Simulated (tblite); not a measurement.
A geometry optimisation, step by step.

Species: C6H5F.
Bonds: C1–C2 (double), C2–C3 (double), C3–C4 (double), C4–C5, C5–C6 (double), C5–F7. Hydrogens: H8, H9 on C1; H10 on C4; H11, H12 on C6.

Computed with GFN2-xTB (tblite), gas phase: L-BFGS steps from a force-field or distance-geometry start until the largest atomic force falls under 0.01 eV/Å. 14 of its 57 geometries are shown.

Step 0: E = -543.6002 eV, largest atomic force 2.055 eV/Å
```
atom  x, y, z in Å  |  force x, y, z in eV/Å
C1      3.241   -0.404    0.274   -1.823   0.473  -0.182
C2      1.973    0.025    0.204    0.275  -0.028   0.196
C3      0.765    0.417    0.176    1.820   0.004   0.003
C4     -0.487    0.827    0.120   -0.378  -2.018   0.094
C5     -1.516   -0.247    0.092    0.752   1.074  -0.620
C6     -2.804    0.013    0.036   -1.340   0.629  -0.011
F7     -1.153   -1.558    0.087    0.429   0.641   0.061
H8      3.983    0.170    0.801    0.157   0.091  -0.456
H9      3.480   -1.333   -0.216    0.172  -0.180   0.471
H10    -0.770    1.861    0.128   -0.232  -0.026   0.377
H11    -3.500   -0.806    0.007   -0.186   0.054   0.072
H12    -3.211    1.032    0.030    0.354  -0.715  -0.007
```

Step 4: E = -543.8507 eV, largest atomic force 0.949 eV/Å
```
atom  x, y, z in Å  |  force x, y, z in eV/Å
C1      3.214   -0.398    0.269    0.232  -0.109  -0.017
C2      1.984    0.025    0.217   -0.859   0.243  -0.058
C3      0.799    0.448    0.171    0.863  -0.395   0.024
C4     -0.475    0.761    0.130   -0.388   0.217  -0.118
C5     -1.530   -0.206    0.032    0.099  -0.119   0.029
C6     -2.839    0.019    0.034    0.065   0.109  -0.121
F7     -1.116   -1.486    0.088    0.160  -0.397  -0.160
H8      3.982    0.174    0.739    0.406   0.368  -0.149
H9      3.486   -1.342   -0.156    0.030  -0.412   0.221
H10    -0.774    1.788    0.172   -0.187   0.354   0.338
H11    -3.523   -0.802    0.015   -0.205  -0.078   0.053
H12    -3.207    1.019    0.028   -0.216   0.218  -0.042
```

Step 9: E = -543.9606 eV, largest atomic force 0.367 eV/Å
```
atom  x, y, z in Å  |  force x, y, z in eV/Å
C1      3.235   -0.402    0.269   -0.037   0.007   0.013
C2      1.990    0.015    0.217   -0.078   0.069  -0.088
C3      0.807    0.444    0.166   -0.081  -0.080   0.025
C4     -0.480    0.768    0.120    0.095   0.036   0.156
C5     -1.536   -0.214    0.001    0.182   0.051   0.203
C6     -2.850    0.024    0.004    0.046  -0.046   0.051
F7     -1.073   -1.491    0.037   -0.313   0.053  -0.185
H8      4.040    0.239    0.617   -0.178  -0.127  -0.246
H9      3.487   -1.416   -0.028   -0.049   0.222   0.241
H10    -0.813    1.786    0.290    0.113  -0.056  -0.037
H11    -3.565   -0.785    0.032    0.134   0.094  -0.085
H12    -3.241    1.031    0.013    0.166  -0.224  -0.048
```

Step 13: E = -544.0042 eV, largest atomic force 0.226 eV/Å
```
atom  x, y, z in Å  |  force x, y, z in eV/Å
C1      3.225   -0.397    0.270    0.048  -0.004  -0.027
C2      1.986    0.020    0.201    0.071  -0.015   0.002
C3      0.802    0.430    0.169   -0.087   0.115   0.019
C4     -0.476    0.772    0.149   -0.029  -0.133   0.123
C5     -1.524   -0.210    0.022   -0.126  -0.098  -0.021
C6     -2.834    0.019    0.003   -0.131   0.075   0.082
F7     -1.103   -1.495   -0.023    0.070  -0.069   0.001
H8      4.043    0.260    0.510   -0.004   0.101  -0.040
H9      3.479   -1.426    0.081   -0.040  -0.086   0.039
H10    -0.807    1.783    0.339    0.093   0.048  -0.096
H11    -3.561   -0.771    0.019    0.097  -0.147  -0.142
H12    -3.228    1.013   -0.001    0.037   0.213   0.061
```

Step 17: E = -544.0210 eV, largest atomic force 0.128 eV/Å
```
atom  x, y, z in Å  |  force x, y, z in eV/Å
C1      3.224   -0.395    0.265    0.026   0.008  -0.011
C2      1.985    0.023    0.195   -0.026  -0.029   0.043
C3      0.800    0.434    0.175    0.044  -0.070   0.019
C4     -0.482    0.758    0.181    0.018   0.026  -0.046
C5     -1.534   -0.218    0.034    0.036   0.030   0.043
C6     -2.842    0.027    0.015    0.030  -0.012  -0.038
F7     -1.113   -1.504   -0.045   -0.013   0.026   0.047
H8      4.041    0.280    0.465    0.009   0.018  -0.037
H9      3.469   -1.436    0.126   -0.015   0.023   0.013
H10    -0.788    1.784    0.335   -0.041  -0.022  -0.046
H11    -3.544   -0.787   -0.014   -0.050   0.049  -0.106
H12    -3.215    1.034    0.007   -0.018  -0.047   0.118
```

Step 22: E = -544.0332 eV, largest atomic force 0.119 eV/Å
```
atom  x, y, z in Å  |  force x, y, z in eV/Å
C1      3.232   -0.389    0.258   -0.039  -0.011   0.038
C2      1.987    0.010    0.211    0.017   0.044   0.010
C3      0.801    0.415    0.190   -0.067   0.043   0.033
C4     -0.477    0.752    0.190   -0.033  -0.019   0.031
C5     -1.534   -0.219    0.056   -0.026  -0.038  -0.059
C6     -2.841    0.029    0.010   -0.007   0.010   0.006
F7     -1.120   -1.504   -0.039    0.023  -0.039   0.003
H8      4.044    0.304    0.407    0.020  -0.044  -0.039
H9      3.460   -1.438    0.169    0.118  -0.010  -0.010
H10    -0.788    1.780    0.306    0.023   0.023  -0.028
H11    -3.549   -0.775   -0.093   -0.002   0.048   0.003
H12    -3.213    1.034    0.072   -0.025  -0.006   0.011
```

Step 26: E = -544.0359 eV, largest atomic force 0.042 eV/Å
```
atom  x, y, z in Å  |  force x, y, z in eV/Å
C1      3.230   -0.391    0.263    0.010   0.006  -0.002
C2      1.986    0.014    0.217    0.002  -0.021   0.025
C3      0.797    0.415    0.200    0.031  -0.012   0.026
C4     -0.481    0.749    0.195    0.013   0.005  -0.008
C5     -1.536   -0.223    0.053   -0.006   0.007   0.020
C6     -2.842    0.030    0.009   -0.015  -0.006  -0.004
F7     -1.119   -1.508   -0.037   -0.017   0.008  -0.030
H8      4.047    0.302    0.390    0.006   0.003  -0.013
H9      3.476   -1.437    0.175    0.005   0.016  -0.004
H10    -0.786    1.781    0.295   -0.015  -0.003  -0.011
H11    -3.553   -0.766   -0.108   -0.028  -0.014   0.015
H12    -3.216    1.033    0.087    0.013   0.010  -0.015
```

Step 30: E = -544.0367 eV, largest atomic force 0.043 eV/Å
```
atom  x, y, z in Å  |  force x, y, z in eV/Å
C1      3.233   -0.390    0.263   -0.012   0.010  -0.008
C2      1.987    0.011    0.226   -0.003  -0.008   0.022
C3      0.799    0.413    0.209   -0.026  -0.007   0.014
C4     -0.481    0.747    0.197   -0.009  -0.014   0.004
C5     -1.539   -0.223    0.055    0.000  -0.002  -0.020
C6     -2.845    0.030    0.008    0.010   0.011   0.010
F7     -1.123   -1.508   -0.048   -0.007  -0.006  -0.004
H8      4.050    0.304    0.371    0.020   0.037   0.007
H9      3.483   -1.435    0.186    0.002  -0.027  -0.015
H10    -0.788    1.780    0.293    0.009  -0.011  -0.016
H11    -3.560   -0.764   -0.111    0.019   0.017   0.013
H12    -3.215    1.034    0.088   -0.002   0.000  -0.006
```

Step 34: E = -544.0375 eV, largest atomic force 0.042 eV/Å
```
atom  x, y, z in Å  |  force x, y, z in eV/Å
C1      3.236   -0.388    0.263    0.009  -0.004   0.008
C2      1.986    0.006    0.240    0.012   0.009   0.004
C3      0.798    0.409    0.222    0.009  -0.023   0.002
C4     -0.481    0.744    0.196    0.012  -0.006  -0.007
C5     -1.541   -0.224    0.052    0.005  -0.007  -0.016
C6     -2.847    0.032    0.010    0.005   0.007  -0.008
F7     -1.129   -1.510   -0.052   -0.004  -0.011   0.003
H8      4.053    0.308    0.374   -0.041   0.003  -0.010
H9      3.490   -1.432    0.173   -0.012   0.020   0.002
H10    -0.788    1.777    0.278    0.008  -0.005   0.009
H11    -3.563   -0.761   -0.105    0.003   0.010   0.009
H12    -3.214    1.038    0.087   -0.005   0.006   0.004
```

Step 39: E = -544.0379 eV, largest atomic force 0.016 eV/Å
```
atom  x, y, z in Å  |  force x, y, z in eV/Å
C1      3.237   -0.386    0.264   -0.001   0.005   0.002
C2      1.988    0.005    0.248    0.007  -0.006  -0.005
C3      0.798    0.401    0.230   -0.014   0.000  -0.007
C4     -0.480    0.739    0.196   -0.004  -0.007  -0.006
C5     -1.541   -0.226    0.049   -0.012  -0.001   0.003
C6     -2.846    0.035    0.009   -0.008   0.000  -0.003
F7     -1.133   -1.513   -0.058   -0.005   0.002   0.004
H8      4.049    0.316    0.363    0.009   0.008   0.006
H9      3.493   -1.430    0.177    0.008  -0.001  -0.001
H10    -0.785    1.773    0.276    0.009  -0.002   0.005
H11    -3.564   -0.756   -0.104   -0.002   0.004  -0.001
H12    -3.213    1.041    0.088    0.013  -0.001   0.003
```

Step 43: E = -544.0380 eV, largest atomic force 0.018 eV/Å
```
atom  x, y, z in Å  |  force x, y, z in eV/Å
C1      3.238   -0.384    0.266    0.009   0.002  -0.008
C2      1.988    0.003    0.250    0.000  -0.004  -0.008
C3      0.796    0.396    0.230    0.011  -0.010  -0.010
C4     -0.481    0.736    0.193    0.003  -0.001   0.018
C5     -1.544   -0.227    0.048    0.005  -0.001  -0.009
C6     -2.848    0.036    0.008    0.002   0.000   0.014
F7     -1.138   -1.515   -0.057   -0.007  -0.005   0.001
H8      4.048    0.320    0.365   -0.002   0.000   0.007
H9      3.497   -1.427    0.174    0.005   0.009   0.007
H10    -0.780    1.771    0.275   -0.009  -0.001  -0.002
H11    -3.567   -0.754   -0.102   -0.012   0.010  -0.004
H12    -3.209    1.044    0.090   -0.007   0.001  -0.006
```

Step 47: E = -544.0384 eV, largest atomic force 0.034 eV/Å
```
atom  x, y, z in Å  |  force x, y, z in eV/Å
C1      3.244   -0.379    0.266   -0.006  -0.006  -0.004
C2      1.990   -0.001    0.248   -0.004   0.014  -0.010
C3      0.795    0.381    0.226    0.013   0.009   0.003
C4     -0.480    0.727    0.193    0.003  -0.010  -0.011
C5     -1.548   -0.231    0.045    0.004  -0.006   0.033
C6     -2.852    0.040    0.009    0.006   0.015  -0.004
F7     -1.150   -1.521   -0.058    0.004  -0.008  -0.010
H8      4.048    0.332    0.366   -0.003   0.004   0.009
H9      3.510   -1.419    0.178    0.017  -0.008   0.001
H10    -0.773    1.765    0.276   -0.010  -0.024  -0.003
H11    -3.579   -0.744   -0.102    0.001   0.004  -0.001
H12    -3.203    1.050    0.091   -0.024   0.017  -0.003
```

Step 52: E = -544.0389 eV, largest atomic force 0.019 eV/Å
```
atom  x, y, z in Å  |  force x, y, z in eV/Å
C1      3.252   -0.371    0.266    0.005   0.000   0.010
C2      1.995   -0.006    0.242    0.003  -0.007  -0.004
C3      0.796    0.362    0.220    0.002   0.005  -0.001
C4     -0.479    0.709    0.191    0.001   0.002   0.002
C5     -1.556   -0.238    0.048   -0.001   0.003  -0.012
C6     -2.856    0.049    0.011    0.000   0.001  -0.003
F7     -1.169   -1.532   -0.060   -0.018   0.000   0.006
H8      4.046    0.349    0.374    0.003   0.000  -0.004
H9      3.534   -1.408    0.180    0.001   0.002  -0.002
H10    -0.767    1.748    0.276   -0.013   0.001   0.002
H11    -3.594   -0.725   -0.100    0.011  -0.003   0.001
H12    -3.199    1.062    0.091    0.006  -0.002   0.005
```

Step 56: E = -544.0390 eV, largest atomic force 0.007 eV/Å
```
atom  x, y, z in Å  |  force x, y, z in eV/Å
C1      3.254   -0.370    0.267   -0.003   0.000  -0.004
C2      1.996   -0.008    0.241   -0.005   0.001   0.004
C3      0.796    0.359    0.219    0.003   0.002  -0.001
C4     -0.479    0.706    0.191    0.001   0.001  -0.003
C5     -1.558   -0.239    0.047    0.004  -0.001   0.000
C6     -2.857    0.051    0.011    0.002   0.002   0.001
F7     -1.177   -1.534   -0.060    0.001  -0.006   0.000
H8      4.046    0.353    0.374    0.001  -0.002   0.001
H9      3.538   -1.406    0.180    0.003   0.001   0.001
H10    -0.768    1.745    0.276   -0.001  -0.001   0.002
H11    -3.595   -0.722   -0.100   -0.003  -0.004  -0.001
H12    -3.197    1.065    0.092   -0.002   0.007   0.000
```

**Question.** Summarise the path.

**Answer.** The energy falls by 10.12 kcal/mol from step 0 to step 56; nine tenths of that is first reached at step 12. It falls at every step. The largest force goes from 2.055 to 0.007 eV/Å. Among the bonds C4–C5 changes most, from 1.487 to 1.441 Å; the atoms move by 0.207 Å rms after alignment.

What follows is the cost of the whole relaxation. Hardware: one thread of an Arm Neoverse N1, no GPU, shared host with 64 logical CPUs at a one-minute load of 61. Cost: 0.4 s of wall time.
